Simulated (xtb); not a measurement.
GeI₂, charge -1, doublet, geometry from GFN2-xTB (a state made from the parent by changing its charge; the spin is typed, not shown lowest).

xtb was given this input:
```
$ xtb mol.xyz --gfn 2 --chrg -1 --uhf 1 --etemp 3000 --json

# file mol.xyz
3

Ge     0.00262673    -0.01192623     1.28932309
I      1.10279430    -1.88448564    -0.40894272
I     -1.10438024     1.89168638    -0.36951650
```

**Question.** Predict the total energy (a free energy at this electronic temperature) from GFN2-xTB in xtb.

**Answer.** -9.8813 Eh

**Question.** Estimate the partial charges in atom order that GFN2-xTB returns for this input.

**Answer.** Ge1 0.10, I2 -0.55, I3 -0.55
